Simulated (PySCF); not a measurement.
H4Cl4In2N2, charge +1, doublet, geometry from GFN2-xTB of the parent state (such geometries of metal compounds can be far from the true shape) (a state made from the parent by changing its charge; the spin is typed, not shown lowest) (all electrons, no relativity).

Input for PySCF:
```python
from pyscf import gto, scf, dft

mol = gto.Mole()
mol.atom = '''
    In    1.60340059   -0.04362226    0.06404671
    In   -1.60346535    0.04365752   -0.06237956
    N     0.04241190    1.52914429   -0.02013736
    H     0.09114260    2.12183435   -0.84704575
    H     0.02708830    2.14314658    0.79243672
    Cl    2.49145942   -0.02661017    2.15188511
    Cl    2.62877690   -0.11291692   -1.95860021
    N    -0.04323039   -1.52869870    0.04120631
    H    -0.02866424   -2.15584800   -0.76123077
    H    -0.09197042   -2.10782431    0.87771585
    Cl   -2.65077688    0.11334369    1.94915951
    Cl   -2.46879435    0.02582132   -2.15956494
'''
mol.basis = 'sto-3g'
mol.charge = 1
mol.spin = 1
mol.verbose = 4
mol.build()

mf = dft.UKS(mol)
mf.xc = 'camb3lyp'
mf.kernel()
```

Question: Give the total energy at the level CAMB3LYP/STO-3G in PySCF.

Answer: -13301.3768 Eh

Question: Predict the Mulliken (on the basis functions themselves) charges in atom order from CAMB3LYP/STO-3G.

Answer: In1 1.07, In2 1.07, N3 -0.52, H4 0.25, H5 0.25, Cl6 -0.27, Cl7 -0.27, N8 -0.52, H9 0.25, H10 0.25, Cl11 -0.27, Cl12 -0.27

These values belong to the state on which the SCF converged, which isn't shown to be the lowest.
